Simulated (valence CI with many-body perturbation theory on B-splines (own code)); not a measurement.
Fl101+: electric-dipole lines

Calculated by valence CI with perturbative core correlation (CI+MBPT): three valence electrons over a frozen Dirac-Fock core [Ne], a basis of 11 s, 11 p, 10 d, 8 f, 5 g, 2 h functions for each j, with the one-electron correlation potential Σ1 (screened to all orders), the two-electron term Σ2, the three-electron term Σ3, Breit, model QED; selected single and double excitations, second order for the rest, scaled by the run's own slope (own B-spline code, finite nucleus).

The last digits are not significant, and no measured levels were compared; by estimate large intervals hold to a few tenths of a per cent, small ones and those within an open d or f shell to about a per cent. The start configuration was taken from a lighter ion of the sequence.

Lines 151 to 200 of 568 in falling wavelength, among levels below 922.70 Ry, chosen from the strongest by gf and those to the six lowest levels. Wavelengths and rates use the calculated energies. Electric multipoles are in the length gauge with retardation, E1 and E2 with the static RPA response of the core. Weak lines are less certain than strong ones. Lines between different terms over intervals too small for the method are left out, as are lines whose strength nearly cancels. The highest levels of a list are the least certain.

Levels are named by their leading jj configuration (3d3/2^4 stands for four electrons in 3d with j = 3/2), which in mixed levels can hold well under half, so a name can repeat and another be missing. Letters in brackets count levels of one name in rising energy.

| λ vac (Å) | Upper | Lower | A (s⁻¹) | S (a.u.) with core polarisation | S without |
| --- | --- | --- | --- | --- | --- |
| 8.402 | (3s 3p1/2 4p3/2) J=1/2 | (3s 3p1/2 4s) J=1/2 [b] | 3.33e+13 | 1.95e-02 | 1.95e-02 |
| 8.395 | (3p1/2^2 4p3/2) J=3/2 | (3p1/2^2 4s) J=1/2 | 3.58e+13 | 4.18e-02 | 4.19e-02 |
| 8.390 | (3s 3p1/2 4d3/2) J=1/2 | (3s 3p1/2 4p1/2) J=1/2 [b] | 3.10e+13 | 1.81e-02 | 1.81e-02 |
| 8.335 | (3s 3p1/2 4f5/2) J=3/2 | (3p1/2^2 4p1/2) J=1/2 | 1.80e+13 | 2.06e-02 | 2.06e-02 |
| 8.319 | (3s 3p1/2 4p3/2) J=5/2 | (3s 3p1/2 4s) J=3/2 | 3.97e+13 | 6.77e-02 | 6.79e-02 |
| 8.313 | (3s 3p1/2 4p3/2) J=3/2 [a] | (3s 3p1/2 4s) J=1/2 [a] | 3.94e+13 | 4.46e-02 | 4.47e-02 |
| 8.303 | (3s^2 4p3/2) J=3/2 | (3s^2 4s) J=1/2 | 4.16e+13 | 4.70e-02 | 4.71e-02 |
| 8.293 | (3s^2 4d3/2) J=3/2 | (3s^2 4p1/2) J=1/2 | 3.82e+13 | 4.30e-02 | 4.31e-02 |
| 8.274 | (3s 3p1/2 4p3/2) J=3/2 [b] | (3s 3p1/2 4s) J=3/2 | 1.88e+13 | 2.10e-02 | 2.11e-02 |
| 8.243 | (3s 3p1/2 4d3/2) J=5/2 | (3s 3p1/2 4p1/2) J=3/2 | 3.63e+13 | 6.03e-02 | 6.04e-02 |
| 8.238 | (3s 3p1/2 4d3/2) J=3/2 [a] | (3s 3p1/2 4p1/2) J=1/2 [a] | 3.70e+13 | 4.08e-02 | 4.09e-02 |
| 8.206 | (3s 3p1/2 4d3/2) J=3/2 [b] | (3s 3p1/2 4p1/2) J=3/2 | 1.81e+13 | 1.97e-02 | 1.98e-02 |
| 8.167 | (3p1/2^2 4d3/2) J=3/2 | (3p1/2^2 4p1/2) J=1/2 | 2.12e+13 | 2.28e-02 | 2.28e-02 |
| 8.009 | (3s 3p1/2 4d5/2) J=3/2 | (3p1/2^2 4s) J=1/2 | 4.65e+12 | 4.72e-03 | 4.73e-03 |
| 8.003 | (3s^2 4f5/2) J=5/2 | (3s 3p1/2 4p1/2) J=3/2 | 2.20e+12 | 3.33e-03 | 3.34e-03 |
| 4.096 | (3s^2 3p3/2) J=3/2 | (3s 3p1/2^2) J=1/2 | 1.36e+11 | 1.84e-05 | 1.86e-05 |
| 3.435 | (3p3/2 3d3/2 3d5/2) J=9/2 [a] | (3s 3d3/2 3d5/2) J=7/2 [b] | 1.23e+13 | 2.45e-03 | 2.48e-03 |
| 3.433 | (3p3/2^2 3d5/2) J=7/2 | (3s 3p3/2 3d5/2) J=5/2 [b] | 5.20e+13 | 8.31e-03 | 8.40e-03 |
| 3.425 | (3p3/2 3d3/2 3d5/2) J=7/2 [a] | (3s 3d3/2 3d5/2) J=7/2 [b] | 2.07e+13 | 3.28e-03 | 3.31e-03 |
| 3.419 | (3s 3p1/2 3p3/2) J=3/2 [a] | (3s^2 3p1/2) J=1/2 | 1.98e+12 | 1.56e-04 | 1.57e-04 |
| 3.418 | (3p3/2 3d3/2 3d5/2) J=3/2 [a] | (3s 3d3/2 3d5/2) J=3/2 [b] | 3.71e+13 | 2.93e-03 | 2.96e-03 |
| 3.417 | (3s 3p3/2 3d3/2) J=5/2 [b] | (3s^2 3d3/2) J=3/2 | 1.63e+13 | 1.92e-03 | 1.94e-03 |
| 3.416 | (3p3/2 3d3/2 3d5/2) J=5/2 [b] | (3s 3d3/2 3d5/2) J=3/2 [b] | 2.15e+13 | 2.54e-03 | 2.57e-03 |
| 3.415 | (3p3/2^2 3d3/2) J=1/2 | (3s 3p3/2 3d3/2) J=1/2 [b] | 9.70e+13 | 3.81e-03 | 3.85e-03 |
| 3.410 | (3p1/2 3p3/2 3d5/2) J=7/2 [a] | (3s 3p1/2 3d5/2) J=5/2 [b] | 9.69e+12 | 1.52e-03 | 1.53e-03 |
| 3.410 | (3s 3p3/2 3d5/2) J=5/2 [a] | (3s^2 3d5/2) J=5/2 | 3.12e+13 | 3.66e-03 | 3.69e-03 |
| 3.408 | (3p3/2^2 3d5/2) J=1/2 | (3s 3p3/2 3d5/2) J=3/2 [b] | 8.90e+13 | 3.48e-03 | 3.51e-03 |
| 3.404 | (3p3/2 3d3/2 3d5/2) J=5/2 [a] | (3s 3d3/2 3d5/2) J=5/2 [b] | 8.46e+13 | 9.88e-03 | 9.98e-03 |
| 3.401 | (3p3/2^2 3d3/2) J=7/2 | (3s 3p3/2 3d3/2) J=5/2 [c] | 3.07e+14 | 4.77e-02 | 4.82e-02 |
| 3.401 | (3p3/2^2 3d5/2) J=7/2 | (3s 3p3/2 3d5/2) J=7/2 [b] | 4.97e+13 | 7.72e-03 | 7.80e-03 |
| 3.400 | (3s 3p3/2^2) J=5/2 | (3s^2 3p3/2) J=3/2 | 5.97e+13 | 6.95e-03 | 7.02e-03 |
| 3.400 | (3p3/2^2 3d5/2) J=9/2 | (3s 3p3/2 3d5/2) J=7/2 [b] | 1.84e+14 | 3.57e-02 | 3.60e-02 |
| 3.400 | (3p3/2 3d3/2 3d5/2) J=9/2 [a] | (3s 3d3/2 3d5/2) J=7/2 [a] | 9.23e+13 | 1.79e-02 | 1.81e-02 |
| 3.398 | (3p1/2 3p3/2^2) J=3/2 | (3s 3p1/2 3p3/2) J=1/2 | 8.76e+13 | 6.78e-03 | 6.85e-03 |
| 3.398 | (3p3/2^2 3d3/2) J=3/2 [a] | (3s 3p3/2 3d3/2) J=3/2 [b] | 4.89e+13 | 3.78e-03 | 3.82e-03 |
| 3.396 | (3p3/2 3d3/2 3d5/2) J=7/2 [b] | (3s 3d3/2 3d5/2) J=5/2 [b] | 1.17e+14 | 1.81e-02 | 1.83e-02 |
| 3.395 | (3p3/2 3d3/2 3d5/2) J=7/2 [b] | (3s 3d3/2 3d5/2) J=7/2 [b] | 8.66e+13 | 1.34e-02 | 1.35e-02 |
| 3.395 | (3p1/2 3p3/2 3d5/2) J=3/2 [a] | (3s 3p1/2 3d5/2) J=3/2 | 6.79e+13 | 5.25e-03 | 5.30e-03 |
| 3.395 | (3p3/2 3d3/2 3d5/2) J=11/2 | (3s 3d3/2 3d5/2) J=9/2 | 2.70e+14 | 6.25e-02 | 6.32e-02 |
| 3.395 | (3p3/2 3d3/2^2) J=7/2 | (3s 3d3/2^2) J=5/2 | 3.16e+14 | 4.88e-02 | 4.93e-02 |
| 3.394 | (3p3/2 3d3/2^2) J=5/2 | (3s 3d3/2^2) J=5/2 | 3.85e+13 | 4.46e-03 | 4.50e-03 |
| 3.392 | (3p1/2 3p3/2 3d5/2) J=7/2 [a] | (3s 3p1/2 3d5/2) J=7/2 | 1.34e+13 | 2.06e-03 | 2.08e-03 |
| 3.392 | (3p1/2 3p3/2 3d3/2) J=5/2 [b] | (3s 3p1/2 3d3/2) J=3/2 [b] | 9.62e+13 | 1.11e-02 | 1.12e-02 |
| 3.391 | (3s 3p1/2 3d3/2) J=3/2 [a] | (3s 3p1/2^2) J=1/2 | 6.77e+11 | 5.21e-05 | 5.24e-05 |
| 3.391 | (3p3/2^2 3d5/2) J=1/2 | (3s 3p3/2 3d5/2) J=1/2 | 3.96e+13 | 1.53e-03 | 1.54e-03 |
| 3.390 | (3s 3p3/2 3d3/2) J=5/2 [a] | (3s 3p1/2 3p3/2) J=3/2 [b] | 4.37e+13 | 5.04e-03 | 5.09e-03 |
| 3.390 | (3p3/2 3d3/2 3d5/2) J=5/2 [c] | (3s 3d3/2 3d5/2) J=3/2 [b] | 5.51e+13 | 6.36e-03 | 6.42e-03 |
| 3.389 | (3p1/2 3p3/2 3d5/2) J=5/2 [a] | (3s 3p1/2 3d5/2) J=5/2 [b] | 4.70e+13 | 5.41e-03 | 5.46e-03 |
| 3.388 | (3s 3p3/2 3d5/2) J=3/2 [a] | (3s^2 3d5/2) J=5/2 | 2.02e+13 | 1.55e-03 | 1.57e-03 |
| 3.387 | (3p1/2 3p3/2 3d5/2) J=9/2 | (3s 3p1/2 3d5/2) J=7/2 | 5.44e+13 | 1.04e-02 | 1.05e-02 |

Time and hardware: the run behind this took 77 s of wall time on one thread of Arm Neoverse V1. The host was shared with other jobs.
